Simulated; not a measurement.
Reactions of C2H2F6OTi (`FC(F)(F)C[O][Ti]([F])([F])[F]`).

Gas-phase electronic energies from the program, PBE0-D4/def2-TZVP geometries. CCSD(T)/CBS is the MP2 limit (def2-TZVPP, def2-QZVPP) plus CCSD(T) − MP2 in def2-TZVPP, frozen cores. This one scheme is used for every species. Functionals use def2-TZVPP. B3LYP here is the variant with VWN-RPA as its local correlation; programs differ in this. Elements past krypton have def2 core potentials. For Hf, Sn, Ti outer-core shells are correlated without core-valence functions, which leaves a few kJ/mol of doubt a bond. Scalar relativity is left out up to krypton. Each species was taken in one conformer, which may not be the lowest.

```json
{"reaction": "`FC(F)(F)C[O][Ti]([F])([F])[F]` + `C[O][SnH]([CH3])[NH2]` → `[NH2][Ti]([F])([F])[F]` + `C[O][SnH]([CH3])[O]CC(F)(F)F`", "HF/CBS(def2) (kJ/mol)": "30", "CCSD/CBS(def2) (kJ/mol)": "20", "B3LYP-D4 (kJ/mol)": "23"}
{"reaction": "`FC(F)(F)C[O][Ti]([F])([F])[F]` + HCl → `[F][Ti]([F])([F])[Cl]` + `OCC(F)(F)F`", "HF/CBS(def2) (kJ/mol)": "-13", "CCSD/CBS(def2) (kJ/mol)": "-7", "B3LYP-D4 (kJ/mol)": "-9"}
{"reaction": "`FC(F)(F)C[O][Ti]([F])([F])[F]` + H₂ → `CC(F)(F)F` + `[OH][Ti]([F])([F])[F]`", "HF/CBS(def2) (kJ/mol)": "-126", "CCSD/CBS(def2) (kJ/mol)": "-118", "B3LYP-D4 (kJ/mol)": "-107"}
{"reaction": "`FC(F)(F)C[O][Ti]([F])([F])[F]` + `[OH][Hf]([F])([F])[F]` → `FC(F)(F)C[O][Hf]([F])([F])[F]` + `[OH][Ti]([F])([F])[F]`", "HF/CBS(def2) (kJ/mol)": "0", "CCSD/CBS(def2) (kJ/mol)": "3", "B3LYP-D4 (kJ/mol)": "4"}
```

Problem. Give the CCSD(T)/CBS values in the same order. (Estimate.)

Solution. The calculation gave: 20, -9, -112, 5 kJ/mol.

Largest T1 diagnostic: 0.024, for `[F][Ti]([F])([F])[Cl]`.

Wall-clock times of runs on species here (2 to 12 atoms): CCSD(T)/def2-QZVPP single point (2 runs), 0.15 to 0.95 s each on 2 threads; PBE0-D4/def2-TZVP vibrational analysis (10 runs), 0.15 s to 2.6 min each on 2 to 4 threads, plus one NVIDIA H100 GPU for 2 of the runs. They ran on various AMD EPYC, Arm Neoverse and Intel Xeon processors (where recorded). Some hosts and some GPUs were shared, and the program was a development build.
